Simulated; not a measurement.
PBE against PBE0 for FH5O2Si2 (SMILES O[SiH2][Si@H](O)F), multiplicity 1. Each level is taken at its own relaxed geometries (where no basis is named, def2-TZVP; DFT functionals carry a dispersion term only where D3 is named).

The structure compared is the lowest at PBE0 among those that both levels reach and that pass the checks made (modes over 15 cm⁻¹, clear bonding, no singlet with degenerate open orbitals and, where defined, T1 under 0.022 for singlets or 0.03 for open shells and <S²> within 0.1 of the pure value). Its geometry at PBE0:

```xyz
10

O     -2.1518     0.4526     0.8961
Si    -1.1034     0.1878    -0.3521
Si     1.1494    -0.0571     0.3070
O      2.0530    -0.6995    -0.8994
F      1.1895    -1.0038     1.6011
H     -1.9877     1.1944     1.4791
H     -1.1658     1.2830    -1.3648
H     -1.5637    -1.0678    -1.0015
H      1.8438     1.1997     0.6752
H      1.7366    -1.4892    -1.3409
```
Charge 0, spin multiplicity 1.

```csv
quantity,PBE,PBE0,PBE − PBE0
O[SiH](O)[SiH2]F (C1) above O[SiH2][Si@H](O)F (C1) (kcal/mol),0.1,0.2,-0.1
mean F–Si bond (Å),1.624,1.604,+0.020
mean O–H bond (Å),0.970,0.958,+0.011
mean O–Si bond (Å),1.664,1.645,+0.019
mean Si–H bond (Å),1.497,1.487,+0.010
mean Si–Si bond (Å),2.371,2.360,+0.011
highest mode (cm⁻¹),3768,3930,-161
harmonic zero-point energy (kcal/mol),34.84,36.11,-1.26
```

Energy differences are electronic, without zero-point terms. The ab initio and DFT runs are restricted. Only some starts were tried; other isomers or loose complexes may lie lower. Modes are matched by rank, not by symmetry. 

PBE0 is itself an approximate functional, so these are differences between two approximations. Differences are taken before rounding.
Bonds are judged by distance (1.2 times the sum of covalent radii, 1.32 for bridging hydrogen, 1.5 where pieces are held stiffly; atoms across a flat four-ring of two O, N, S or halogen bridges, and doubly bridged s-block atoms, are not joined).
